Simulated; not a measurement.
## Energy profile

The step: CH₅Al ([CH3][AlH2]) + CH₄O ([CH3][OH]) → CH₅AlO ([CH3][O][AlH2]) + CH₄; bonds formed: C2–H5; dative contacts that become bonds: Al1–O6; bonds broken: Al1–C2, H5–O6 (atoms numbered as in the saddle structure below).

```csv
atom,x (Å),y (Å),z (Å)
Al1,-1.1216,-0.2421,0.6455
C2,0.7824,-1.0587,1.1367
H3,-1.8493,-1.1447,-0.4418
H4,-1.8409,0.2804,1.9554
H5,0.6009,0.1436,0.3157
O6,-0.0373,1.0299,-0.1783
C7,0.0935,1.2245,-1.5735
H8,1.4738,-1.5459,0.4440
H9,0.1831,-1.8889,1.5478
H10,1.3419,-0.6527,1.9811
H11,0.1913,0.2725,-2.1060
H12,0.9728,1.8402,-1.7739
H13,-0.7906,1.7417,-1.9525
```

Electronic energies by CCSD(T) at an estimated basis limit (MP2 extrapolated from triple and quadruple zeta, plus CCSD(T) − MP2 in triple zeta), on PBE0-D4/def2-TZVP structures; C$_{2}$H$_{9}$AlO, closed shell; no counterpoise correction. Program: an electronic-structure code. Basis: def2-TZVPP and def2-QZVPP. Cores are frozen in the correlated methods. Extrapolation: Hartree–Fock as exp(−7.88 √X), correlation as X^−2.97.

Problem. Give the profile in kJ/mol, counted from the separated reactants. (Judge from chemistry; the value comes from the calculation.)

Solution. By the calculation:
```json
{"point": "separated: CH$_{5}$Al (linked as [CH3][AlH2]; Al1, C2, H3, H4, H8, H9, H10; singlet) + CH$_{4}$O (linked as [CH3][OH]; H5, O6, C7, H11, H12, H13; singlet)", "kJ/mol": "0.0"}
{"point": "start structure", "kJ/mol": "-97.0"}
{"point": "saddle", "kJ/mol": "-13.8"}
{"point": "end structure", "kJ/mol": "-155.2"}
{"point": "separated: CH$_{5}$AlO (linked as [CH3][O][AlH2]; Al1, H3, H4, O6, C7, H11, H12, H13; singlet) + CH$_{4}$ (C2, H5, H8, H9, H10; singlet)", "kJ/mol": "-146.3"}
```
The saddle lies below the separated reactants: the barrier is submerged.

T1 diagnostic: at most 0.013.

The step is the kind of ligand exchange by which a precursor binds to a hydroxyl group, or is hydrolysed, in atomic layer deposition of oxides.

For scale, one of the runs: CCSD(T)/def2-TZVPP, 261 basis functions, launched by `dft run in.yaml --threads 4 --pin off --events-out ev --progress --plain --max-ram 9574MiB`. The run took 110 s on 4 CPU threads of an Arm Neoverse V2 (shared host), with 6.2 GiB of host memory at its peak.
